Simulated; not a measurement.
Computed with an electronic-structure code on PBE0-D4/def2-TZVP structures; ΔE is electronic, products minus reactants. CCSD(T)/CBS adds triple-zeta CCSD(T) − MP2 to the extrapolated MP2 energy (def2 sets, frozen cores). Functionals use def2-TZVPP. B3LYP here is the variant with VWN-RPA as its local correlation; programs differ in this. Elements past krypton have def2 core potentials. For Sb outer-core shells are correlated without core-valence functions, which leaves a few kJ/mol of doubt a bond. One conformer a species, not always the lowest.

Consider the substitution at a C–Sb bond: `[CH3][SbH][SH]` + `NC[SiH2]N` → `CN[SiH2]CN` + `[SH][SbH2]`.

Problem. Is it downhill or uphill in electronic energy at CCSD(T)/CBS, and by how much? (Estimate.)

Solution. Computed: Uphill: ΔE = +70.8 kJ/mol.

Problem. What do these levels give: PBE0-D4, B3LYP-D4, ωB97M-V, HF/def2-TZVPP, SCS-MP2/def2-TZVPP, CCSD/CBS(def2)? (An estimate is asked.)

Solution. Computed: PBE0-D4 62.2, B3LYP-D4 61.7, ωB97M-V 64.2, HF/def2-TZVPP 58.4, SCS-MP2/def2-TZVPP 68.7, CCSD/CBS(def2) 69.3 kJ/mol.

Largest T1 diagnostic among the species: 0.013.

In def2-TZVPP, CCSD(T) changes the Hartree–Fock value by +7.6 kJ/mol (the triples alone add +1.5 kJ/mol) and MP2 changes it by +15.2 kJ/mol.

Wall times of runs on species here (5 to 15 atoms): PBE0-D4/def2-TZVPP single point (4 runs), 1.4 to 4.8 s each; CCSD(T)/def2-TZVPP single point (4 runs), 14 s to 20 min each. They ran on 2 to 4 threads of Arm Neoverse V1 or Arm Neoverse V2. The hosts were shared with other jobs. The program was a development build.
